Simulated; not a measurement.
Results of a calculation; reference values are marked as such.
Species: Ca I. Configuration: [Ne] 3s2 3p5.5 4s2 4p0.5 (fractional occupations, a model configuration). Code: a radial shooting solver on a logarithmic mesh with Libxc functionals. Model: scalar-relativistic Kohn-Sham, PBEsol, spin-unpolarised, spherical densities, finite nucleus; Fermi nuclear charge, rms radius 3.4776 fm.

Normalised radial functions P(r) = r R(r), r in bohr:

r	1s	3p
0.01009	1.4680	0.0083
0.01335	1.8147	0.0140
0.01766	2.1968	0.0233
0.02337	2.5871	0.0383
0.03067	2.9294	0.0612
0.04058	3.1769	0.0968
0.0537	3.2376	0.1487
0.07105	3.0409	0.2194
0.09401	2.5665	0.3069
0.1244	1.8836	0.3997
0.1633	1.1717	0.4698
0.216	0.5690	0.4792
0.2858	0.2029	0.3752
0.3782	0.0484	0.1260
0.5004	0.0068	-0.2456
0.6621	0.0005	-0.6415
0.869	0.0000	-0.9092
1.15	0.0000	-0.9467
1.521	0.0000	-0.7479
2.013	0.0000	-0.4462
2.663	0.0000	-0.1967
3.496	0.0000	-0.0635
4.626	0.0000	-0.0127
6.12	0.0000	-0.0014
8.098	0.0000	-0.0001
10.71	0.0000	0.0000
14.18	0.0000	0.0000

1s: eigenvalue -3949.7 eV, 0 radial nodes, <r> = 0.0769 bohr, 90 % of the charge inside 0.137 bohr. 3p: eigenvalue -31.769 eV, 1 radial node at r = 0.419 bohr, <r> = 1.25 bohr, 90 % of the charge inside 1.92 bohr.

Time and hardware: the calculation behind this took 0.13 s of wall time on one thread (processor not recorded).
